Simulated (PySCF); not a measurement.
# Telling isomers of C$_{8}$H$_{16}$ apart by NMR

[PySCF 2.14.0 with density-fitted response routines: coordinates at the PBE0-D3(BJ)/def2-SVP level; PBE0/pcSseg-1 with gauge-including orbitals; non-relativistic; a single conformation; one averaged value for each set of equivalent atoms; isolated molecule]

δ = σ(ref) − σ, references computed at the same level: TMS for $^{1}$H (σref 31.27) and $^{13}$C (σref 184.41). Where no couplings were computed, multiplicities follow the n + 1 count of equivalent neighbours, and m marks all less simple cases (inequivalent or close neighbours, rings, F or P nearby). Shifts are as computed. Against solution values, carbons near 30 ppm lie about +2 ppm off and those near 130 ppm about +5 ppm. Of 1211 compounds with measured shifts, 218 miss one by over three times the rms of a fit or turn the order of signals round; such compounds aren't used in these exercises.

(1) Tabulate the signals of `C[C@@H]1CCC[C@H](C)C1`, `CCC1CCCCC1` and their relative energies.

(2) What is the quickest way to tell C[C@@H]1CCC[C@H](C)C1 from CCC1CCCCC1?

Results:

(1) 
```json
{"SMILES": "C[C@@H]1CCC[C@H](C)C1", "carbon types": "2×CH 4×CH2 2×CH3", "δC": "45.6, 36.7, 34.2, 28.7, 24.7", "δH": "1.64 (m, 1H), 1.46 (m, 2H), 1.43 (m, 1H), 1.23 (m, 1H), 1.08 (m, 2H), 0.91 (d, 6H), 0.62 (m, 2H), 0.33 (m, 1H)", "E rel. (kcal/mol)": "0.0"}
{"SMILES": "CCC1CCCCC1", "carbon types": "1×CH 6×CH2 1×CH3", "δC": "40.8, 35.2, 33.4, 29.0, 28.9, 13.5", "δH": "1.62 (m, 2H), 1.61 (m, 2H), 1.54 (m, 1H), 1.16 (m, 2H), 1.06 (m, 1H), 1.02 (m, 2H), 0.95 (m, 3H), 0.71 (m, 1H), 0.63 (m, 2H)", "E rel. (kcal/mol)": "2.2"}
```

Energies are electronic energies at PBE0/pcSseg-1 on these geometries, without zero-point or thermal terms, each for the one conformer computed, which needn't be the lowest.

(2) Count the carbon signals: 5 against 6. The first has a methyl carbon (CH3) at 24.7 ppm, the second a methyl carbon (CH3) at 13.5 ppm. Their most deshielded carbons lie at 45.6 and 40.8 ppm.

Of two timed runs behind this (PBE0/pcSseg-1 NMR shielding; inputs of 24 atoms), the shorter took 39 s of wall time and the longer 44 s, on one thread (processor not recorded).
